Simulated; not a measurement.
Kr24+, 12 electrons, occupied as [Ne] 3s2. All-electron calculation, Dirac Kohn-Sham, B86b exchange with PBE correlation, spin-unpolarised, spherical densities, finite nucleus; Fermi nuclear charge, rms radius 4.1884 fm. Program: a radial shooting solver on a logarithmic mesh with Libxc functionals.

Radial electron density D(r) = 4 pi r^2 rho(r):

```
   r/bohr * D(r) (the largest magnitude, 49.3, reaches the edge; | marks zero)
 0.003362 |    *
 0.004173 |      *
 0.005221 |         *
 0.006479 |             *
 0.008106 |                  *
  0.01006 |                        *
  0.01259 |                               *
  0.01562 |                                      *
  0.01954 |                                            *
  0.02426 |                                                *
  0.03035 |                                                 *
  0.03766 |                                              *
  0.04712 |                                          *
  0.05848 |                                      *
  0.07316 |                                       *
   0.0908 |                                              *
   0.1136 |                                                     *
    0.141 |                                                      *
   0.1764 |                                            *
   0.2189 |                           *
   0.2739 |             *
   0.3399 |        *
   0.4252 |      *
   0.5278 |    *
   0.6603 | *
   0.8195 *
    1.025 *
    1.272 *
```

D(r) has 2 maxima, at r = 0.0285, 0.129 bohr, and minima at 0.0623 bohr, inside which lie 2.12 electrons.

Cost: the calculation behind this took 0.04 s on one thread of Arm Neoverse V2. The host was shared with other jobs, which can slow a run.
